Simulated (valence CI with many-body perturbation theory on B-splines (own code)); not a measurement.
Forbidden lines of Ac LXXVI

Method: configuration interaction combined with many-body perturbation theory (CI+MBPT): four valence electrons over a frozen Dirac-Fock core [Ne], a basis of 11 s, 11 p, 9 d, 7 f, 5 g, 2 h, 1 i functions for each j, with the one-electron correlation potential Σ1, the two-electron term Σ2, the three-electron term Σ3, Breit, model QED; selected CI, second order for the rest (own B-spline code, finite nucleus).

No measured spectrum was set against this ion. As an estimate, large intervals hold to a few tenths of a per cent, small ones and those within an open d or f shell to about a per cent.

Lines 1 to 13 of 13 in falling wavelength, among levels below 21045 × 10³ cm⁻¹, chosen from the decays that carry over 1 % of a level's rate. Wavelengths and rates use the calculated energies. Electric multipoles are in the length gauge, E1 and E2 with the static RPA response of the core. S is in atomic units (e²a₀⁴ for E2 and M2, e²a₀⁶ for E3), for M1 in squared Bohr magnetons. Weak lines are less certain than strong ones. Lines between different terms over intervals too small for the method are left out, as are lines whose strength nearly cancels.

Levels are named by their leading jj configuration (3d3/2^4 stands for four electrons in 3d with j = 3/2), which in mixed levels can hold well under half, so a name can repeat and another be missing. Letters in brackets count levels of one name in rising energy.

```
λ vac (nm)                           Upper                   Lower  Type   A (s⁻¹)  S (a.u.)
     1.511  (3s 3p1/2 3p3/2 3d5/2) J=4 [a]  (3s 3p1/2^2 3d5/2) J=3    M1  3.13e+09  3.60e+00
     1.475  (3s 3p1/2 3p3/2 3d3/2) J=0 [a]  (3s 3p1/2^2 3d3/2) J=1    M1  3.13e+09  3.72e-01
     1.443          (3s^2 3p3/2 3d5/2) J=4  (3s^2 3p1/2 3d5/2) J=3    M1  3.04e+09  3.05e+00
     1.439          (3s^2 3p3/2 3d5/2) J=4  (3s^2 3p1/2 3d5/2) J=2    E2  1.14e+08  5.67e-04
     1.425          (3s^2 3p1/2 3p3/2) J=1      (3s^2 3p1/2^2) J=0    M1  3.96e+09  1.27e+00
     1.410              (3s^2 3p3/2^2) J=2  (3s^2 3p1/2 3p3/2) J=2    M1  3.05e+09  1.58e+00
     1.410              (3s^2 3p3/2^2) J=2  (3s^2 3p1/2 3p3/2) J=2    E2  2.89e+08  7.19e-04
     1.407          (3s^2 3p1/2 3p3/2) J=2      (3s^2 3p1/2^2) J=0    E2  1.64e+08  4.04e-04
     1.392              (3s^2 3p3/2^2) J=2  (3s^2 3p1/2 3p3/2) J=1    M1  3.07e+09  1.54e+00
     1.370              (3s^2 3p3/2^2) J=0  (3s^2 3p1/2 3p3/2) J=2    E2  4.66e+08  2.01e-04
     1.353              (3s^2 3p3/2^2) J=0  (3s^2 3p1/2 3p3/2) J=1    M1  6.55e+09  6.01e-01
    0.9004      (3s 3p1/2 3p3/2 3d3/2) J=4  (3s^2 3p1/2 3p3/2) J=2    E2  9.02e+08  4.29e-04
    0.8891          (3s 3p1/2^2 3d3/2) J=2      (3s^2 3p1/2^2) J=0    E2  1.20e+09  2.97e-04
```

Time and hardware: the calculation behind this took 2.4 min of wall time on one thread of Intel Xeon 6975P-C (Granite Rapids). The host was shared, so the time is rough.
